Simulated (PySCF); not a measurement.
Values are calculated unless marked as measured or tabulated.
**Si2AsH6O4**

The system: Si2AsH6O4, a small molecule; neutral, doublet. The structure, one conformer, was relaxed in the gas phase by PBE0-D3(BJ)/def2-SVP. No frequency run checks that it is a minimum.

SMILES: [O][As](=O)(O[SiH3])O[SiH3]

Coordinates in Å:
```
As1    -0.197   -0.271    0.425
O2     -0.174   -1.638    1.381
O3     -1.308    0.689    1.187
O4      1.354    0.436    0.240
Si5     2.372    1.165    1.386
O6     -0.565   -0.606   -1.216
Si7    -2.065   -0.903   -1.953
H8      2.144    0.536    2.716
H9      3.757    0.923    0.906
H10     2.077    2.622    1.437
H11    -1.742   -1.576   -3.238
H12    -2.882   -1.784   -1.074
H13    -2.761    0.390   -2.190
```

EPR values by unrestricted B3LYP, IGLO-III on O Si, def2-TZVP-core on As, pcH-1 on H (-core: s and p functions uncontracted, three tight s functions added).

Q: Predict g and the largest hyperfine couplings. Where does the spin sit?

A: g = 2.0100, 2.0101, 2.0148. The spin sits on O2 (59 %, bonded to 1 As), O3 (50 %, bonded to 1 As) by Mulliken populations.
```tsv
atom	isotope	isotropic (MHz)	dipolar, principal values (MHz)
O2	17O	-18.8	-176.1, 86.6, 89.5
As1	75As	-170.8	-12.5, 3.4, 9.1
O3	17O	-14.8	-151.1, 74.0, 77.1
O4	17O	4.1	-2.9, 0.9, 2.0
O6	17O	4.1	-2.6, 0.7, 1.9
H8	1H	0.0	-1.6, -1.0, 2.6
```

Q: How do the isotropic couplings move with BHandHLYP?

A: O2 -18.8 to -35.6 MHz, As1 -170.8 to -264.0 MHz, O3 -14.8 to -11.3 MHz, O4 4.1 to 3.5 MHz.

Hyperfine couplings lack scalar relativity, which matters from Cu on.

Cost: of two timed runs behind this (inputs of 13 atoms), the shorter took 6.4 min of wall time and the longer 7.3 min, on one thread of Arm Neoverse V2. The hosts were shared, so the times are rough.
